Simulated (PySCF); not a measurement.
Gas-phase reaction: 2 SiO(OH)2 + CH3COOH + 2 H2 = 2 Si(OH)3OCH3

Method: PySCF energies plus ideal-gas RRHO corrections (1 bar). † marks an energy on the PBE0/def2-TZVP geometry and frequencies; other levels use their own. CCSD(T) freezes the core. 6-31G* has spherical d functions here. All species are closed-shell singlets. B3LYP is the form with VWN-RPA correlation. SiO(OH)2, Si(OH)3OCH3: computed as isolated molecules; such fragments, hydroxides, amides, oligomers or adducts are transient or little studied in the gas. CCSD(T) isn't extrapolated to the basis-set limit.

B3LYP/6-31G* gives ΔH°(298 K) = -510 kJ.

Problem. What do PBE/def2-SVP, ωB97X-V/def2-TZVP†, CCSD(T)/def2-SVP† give?

Solution. PBE/def2-SVP: -489 kJ; ωB97X-V/def2-TZVP†: -567 kJ; CCSD(T)/def2-SVP†: -535 kJ. For scale, ΔH°(298 K) is -510 kJ at this level, -557 kJ at ωB97M-V/def2-TZVP†, and runs from -607 to -425 kJ over the 17 levels computed († marks an energy on the PBE0/def2-TZVP geometry).
